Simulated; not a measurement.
Ideal-gas functions of CHF₅Si (`F[SiH](F)C(F)(F)F`) at 500 K and 1 bar, from a frequency run at PBE0-D4/def2-TZVP.

Molar mass 136.1 g/mol, point group Cs (symmetry number 1), electronic degeneracy 1, moments of inertia 161.066, 300.673, 353.962 u Å². Harmonic wavenumbers (cm⁻¹, unscaled): 39, 121, 152, 251, 284, 362, 439, 527, 536, 746, 811, 820, 901, 995, 1141, 1155, 1259, 2315.

Use S(trans) = R[1.5 ln M + 2.5 ln T − 1.1517]; rotational temperatures θ = 24.2544 K / I; S(rot) = R[ln(√π/σ · √(T³/θAθBθC)) + 1.5]; for each mode x = 1.438777 ν̃/T, S = R[x/(eˣ − 1) − ln(1 − e⁻ˣ)] and H = RT x/(eˣ − 1); 1 cm⁻¹ = 0.0119627 kJ/mol; R = 8.31446 J/(mol·K).

Question: By hand: the entropy, in J/(mol·K).

Answer: Translation 180.9. Rotation: θ = 0.1506, 0.0807, 0.0685 K, giving 124.2. Vibration, mode by mode: 26.50, 17.13, 15.26, 11.20, 10.22, 8.34, 6.90, 5.61, 5.49, 3.40, 2.93, 2.87, 2.39, 1.93, 1.38, 1.34, 1.05, 0.08, in all 124.0. Electronic 0.0. Sum 429.1 J/(mol·K).

Question: By hand: H − E and G − E in kJ/mol, counted from the electronic energy.

Answer: Zero-point energy ½ × 12854 × 0.0119627 = 76.9; thermal vibration 30.5; translation, rotation and pV give 4 RT = 16.6. H − E = 124.0 kJ/mol, and G − E = 124.0 − 500 × 429.1/1000 = -90.6 kJ/mol.

Vibration gives 29 % of the entropy, 43.6 J/(mol·K) of it from the modes under 150 cm⁻¹: soft modes count most, and the harmonic formula is weakest for them.

Wall-clock times of runs on this molecule (8 atoms): PBE0-D4/def2-TZVP relaxation, 28 s; PBE0-D4/def2-TZVP vibrational analysis, 2.2 min. They ran on 4 threads of Arm Neoverse V2. The hosts were shared, so the times are rough. The program was a development build.
